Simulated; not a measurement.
Geometry optimisation, DFT r2SCAN-D3(BJ), scalar-relativistic, plane waves, PAW.

input.yaml

```yaml
accuracy: low
crystal:
  lattice:
    - [6.732051, 0.0, 0.0]
    - [0.0, 6.732051, 0.0]
    - [0.0, 0.0, 6.732051]
  atoms:
    - { symbol: O, position: [0.0122703, 0.1935041, 0.362328] }
    - { symbol: H, position: [0.0148954, 0.2539394, 0.2317894] }
    - { symbol: H, position: [0.0665264, 0.0619882, 0.3408928] }
    - { symbol: O, position: [0.2488062, 0.109021, 0.7895929] }
    - { symbol: H, position: [0.3562651, 0.1307044, 0.8827705] }
    - { symbol: H, position: [0.1962211, 0.2408145, 0.7658248] }
    - { symbol: O, position: [0.2931189, 0.5459193, 0.5996214] }
    - { symbol: H, position: [0.2834767, 0.6392528, 0.4905548] }
    - { symbol: H, position: [0.2748385, 0.4175424, 0.537293] }
    - { symbol: O, position: [0.5477676, 0.0310826, 0.6078067] }
    - { symbol: H, position: [0.647565, -0.0515805, 0.5453012] }
    - { symbol: H, position: [0.6035029, 0.1635805, 0.6016825] }
    - { symbol: O, position: [0.6395025, 0.3710497, 0.8806825] }
    - { symbol: H, position: [0.6248875, 0.498595, 0.8157345] }
    - { symbol: H, position: [0.50477, 0.3335425, 0.9144463] }
    - { symbol: O, position: [-0.0286201, 0.6509553, 0.1816395] }
    - { symbol: H, position: [0.0677211, 0.7514993, 0.1454607] }
    - { symbol: H, position: [0.0166297, 0.5330132, 0.1127791] }
    - { symbol: O, position: [0.6469925, 0.485279, 0.3025183] }
    - { symbol: H, position: [0.5127204, 0.4369895, 0.2841126] }
    - { symbol: H, position: [0.7147234, 0.3760216, 0.3671325] }
    - { symbol: O, position: [0.7174161, 0.1340819, 0.1707074] }
    - { symbol: H, position: [0.5908878, 0.1983114, 0.1944733] }
    - { symbol: H, position: [0.6844541, -0.0057138, 0.1623229] }
    - { symbol: O, position: [0.9834467, 0.8089967, 0.6239301] }
    - { symbol: H, position: [1.1047738, 0.8742762, 0.5824817] }
    - { symbol: H, position: [0.8851024, 0.8551844, 0.5296183] }
    - { symbol: O, position: [0.4228922, 0.7787107, 0.1358243] }
    - { symbol: H, position: [0.3097619, 0.8669465, 0.1465763] }
    - { symbol: H, position: [0.5139354, 0.8491996, 0.0495568] }
    - { symbol: "N", position: [0.8952586, 0.9136341, 1.0015137] }
    - { symbol: H, position: [1.0061969, 0.9960499, 0.9405816] }
    - { symbol: H, position: [0.9014304, 0.7782238, 0.9348927] }
    - { symbol: H, position: [0.7657079, 0.9771114, 0.9567965] }
basis:
  ecutwfc: 500.0
kpoints:
  mp_grid: { grid: [1, 1, 1] }
hamiltonian:
  xc: r2scan
  dispersion: d3bj
scf:
  occupations: { method: fermi_dirac, width: 0.05 }
  lower_state_search: "off"
relax:
  f_tol: 0.3
  max_steps: 15
  adjacent_minimum: "off"
```

Run as:

```bash
$ dft run input.yaml --threads 1 --pin off --max-ram 3072MiB --backend cpu --events-out ev --progress --plain --runs-dir out
```

Q: Where does it end, and by what steps?

A: It did not converge within its limit. Limits of this set-up: coarse k mesh, low accuracy level. After 14 steps the energy has fallen by 7.542 eV; H20 moved furthest, 1.51 Å.

```
step  energy less start (eV)  largest force component (eV/Å)  accepted
   0                  0.0000                           3.150       yes
   1                 -1.7079                           1.559       yes
   2                 -2.6516                           2.841       yes
   3                 -3.7511                           2.080       yes
   4                 -4.6601                           1.405       yes
   5                 -5.3670                           1.161       yes
   6                 -5.9002                           1.023       yes
   7                 -6.2555                           1.044       yes
   8                 -6.5510                           1.384       yes
   9                 -6.8142                           0.918       yes
  10                 -7.0122                           1.175       yes
  11                 -7.1616                           0.921       yes
  12                 -7.2934                           0.628       yes
  13                 -7.4240                           0.574       yes
  14                 -7.5418                           0.519       yes
```

```xyz
34
Lattice="6.7321 0.0000 0.0000 0.0000 6.7321 0.0000 0.0000 0.0000 6.7321" Properties=species:S:1:pos:R:3
O 0.653 0.996 2.648
H -0.098 1.440 2.222
H 1.081 0.437 1.967
O 1.711 0.883 5.606
H 2.293 0.490 4.924
H 1.694 1.814 5.340
O 2.173 3.127 3.818
H 1.534 3.877 3.815
H 1.729 2.430 3.295
O 3.704 0.201 3.889
H 4.086 -0.604 3.497
H 4.414 0.702 4.327
O 4.756 2.367 5.533
H 4.051 2.839 5.071
H 4.395 2.147 6.412
O -0.113 3.674 1.088
H -0.221 4.623 0.877
H -0.411 3.229 0.276
O 4.507 4.341 2.878
H 3.695 3.842 3.106
H 4.982 3.831 2.198
O 4.519 1.462 1.427
H 3.828 1.273 2.082
H 4.820 0.567 1.202
O 7.036 5.108 3.965
H 7.140 6.024 3.652
H 6.185 4.797 3.609
O 2.395 6.197 1.091
H 2.235 6.670 0.247
H 2.457 5.254 0.865
N 5.858 6.162 6.503
H 6.480 6.935 6.265
H 6.125 5.461 5.811
H 4.925 6.446 6.212
```

The run took 3.1 min on 1 thread of Intel(R) Xeon(R) Platinum 8259CL CPU @ 2.50GHz (Skylake/Cascade Lake), on a shared host, peak memory 0.66 GiB.
